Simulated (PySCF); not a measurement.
The aim was a calculation of C$_{6}$H$_{5}$, charge -1, singlet, at a GFN2-xTB geometry (when the run is set up correctly, its highest filled SCF level lies above zero, so its values depend strongly on the basis, on diffuse functions most of all) with PySCF with BHANDHLYP/6-31G.

The PySCF input:
```python
from pyscf import gto, scf, dft

mol = gto.Mole()
mol.atom = '''
    C     0.00690819    1.54777118    0.00199343
    C     1.16925305    0.73610076    0.00939670
    C     1.18786957   -0.64949523    0.00779185
    C    -0.00604381   -1.35410703   -0.00174400
    C    -1.19361984   -0.63884368   -0.00945115
    C    -1.16263559    0.74653047   -0.00748717
    H     2.14558513    1.24182245    0.01710623
    H     2.13385969   -1.20186044    0.01395299
    H    -0.01091701   -2.44594132   -0.00315022
    H    -2.14450285   -1.18272485   -0.01702418
    H    -2.13441439    1.26096536   -0.01388279
'''
mol.basis = '6-31g'
mol.charge = -1
mol.verbose = 4
mol.build()

mf = dft.RKS(mol)
mf.xc = '50*HF + 0.5*B88, LYP'
mf.kernel()
```

It wrote (shortened):

```
cycle= 29 E= -2158.00173257294  delta_E= -0.00425  |g|= 0.502  |ddm|= 0.0618
  HOMO = -37.1811169021712  LUMO = -26.3637983289686  gap/eV = 294.35423
cycle= 30 E= -2158.01415472206  delta_E= -0.0124  |g|= 0.503  |ddm|= 0.168
  HOMO = -37.1834852823998  LUMO = -26.3661049380384  gap/eV = 294.35591
cycle= 31 E= -2158.01302910197  delta_E= 0.00113  |g|= 0.496  |ddm|= 0.0214
  HOMO = -37.1830667058378  LUMO = -26.3650288410019  gap/eV = 294.37380
cycle= 32 E= -2158.01985169113  delta_E= -0.00682  |g|= 0.499  |ddm|= 0.0927
  HOMO = -37.1842875905417  LUMO = -26.3661963874536  gap/eV = 294.37526
cycle= 33 E= -2158.01843076356  delta_E= 0.00142  |g|= 0.491  |ddm|= 0.0233
  HOMO = -37.1902567650262  LUMO = -26.3700812514473  gap/eV = 294.43197
cycle= 34 E= -2158.03917147978  delta_E= -0.0207  |g|= 0.49  |ddm|= 0.291
  HOMO = -37.1877433467956  LUMO = -26.3677860844213  gap/eV = 294.42603
cycle= 35 E= -2158.0343229149  delta_E= 0.00485  |g|= 0.488  |ddm|= 0.0713
  HOMO = -37.1861061923734  LUMO = -26.3663706236929  gap/eV = 294.42000
cycle= 36 E= -2158.02935925584  delta_E= 0.00496  |g|= 0.495  |ddm|= 0.0718
  HOMO = -37.1888172134161  LUMO = -26.3685785215064  gap/eV = 294.43369
cycle= 37 E= -2158.03690629549  delta_E= -0.00755  |g|= 0.492  |ddm|= 0.106
  HOMO = -37.1883700518729  LUMO = -26.3675567839026  gap/eV = 294.44933
cycle= 38 E= -2158.0425447665  delta_E= -0.00564  |g|= 0.484  |ddm|= 0.0822
  HOMO = -37.1861202220705  LUMO = -26.3619338617665  gap/eV = 294.54111
cycle= 39 E= -2158.06849110706  delta_E= -0.0259  |g|= 0.483  |ddm|= 0.367
  HOMO = -37.1848106689873  LUMO = -26.3611489529594  gap/eV = 294.52684
cycle= 40 E= -2158.06429041798  delta_E= 0.0042  |g|= 0.486  |ddm|= 0.0619
  HOMO = -37.1892995760313  LUMO = -26.3631227012715  gap/eV = 294.59528
cycle= 41 E= -2158.08752809543  delta_E= -0.0232  |g|= 0.49  |ddm|= 0.332
  HOMO = -37.1894077731841  LUMO = -26.3625764303893  gap/eV = 294.61309
cycle= 42 E= -2158.08486840046  delta_E= 0.00266  |g|= 0.47  |ddm|= 0.0556
  HOMO = -37.191757274703  LUMO = -26.3648091870642  gap/eV = 294.61626
cycle= 43 E= -2158.09157676482  delta_E= -0.00671  |g|= 0.473  |ddm|= 0.0938
  HOMO = -37.1911400359717  LUMO = -26.3629086217102  gap/eV = 294.65118
cycle= 44 E= -2158.10265166165  delta_E= -0.0111  |g|= 0.468  |ddm|= 0.164
  HOMO = -37.1947800167555  LUMO = -26.3651654059838  gap/eV = 294.68882
cycle= 45 E= -2158.11270738976  delta_E= -0.0101  |g|= 0.472  |ddm|= 0.142
  HOMO = -37.1942995233992  LUMO = -26.3629249766464  gap/eV = 294.73671
cycle= 46 E= -2158.12377525209  delta_E= -0.0111  |g|= 0.468  |ddm|= 0.168
  HOMO = -37.193362420196  LUMO = -26.3616842852259  gap/eV = 294.74497
cycle= 47 E= -2158.12398856286  delta_E= -0.000213  |g|= 0.469  |ddm|= 0.00941
  HOMO = -37.1919837747752  LUMO = -26.3609618925233  gap/eV = 294.72712
cycle= 48 E= -2158.11897563222  delta_E= 0.00501  |g|= 0.485  |ddm|= 0.0789
  HOMO = -37.191631194253  LUMO = -26.362731422196  gap/eV = 294.66937
cycle= 49 E= -2158.10816354773  delta_E= 0.0108  |g|= 0.463  |ddm|= 0.168
  HOMO = -37.1916690170396  LUMO = -26.3616894083116  gap/eV = 294.69876
cycle= 50 E= -2158.11924197635  delta_E= -0.0111  |g|= 0.461  |ddm|= 0.157
SCF not converged.
SCF energy = -2158.11924197635
```

Problem. Diagnose this run.

Solution. Exact exchange was typed in per cent. The run doesn't converge: `SCF not converged.`. Mend: '0.5*HF + 0.5*B88, LYP'.
```diff
 mf = dft.RKS(mol)
-mf.xc = '50*HF + 0.5*B88, LYP'
+mf.xc = 'bhandhlyp'
 mf.kernel()
```
The mended run converges to -231.35374 Eh.
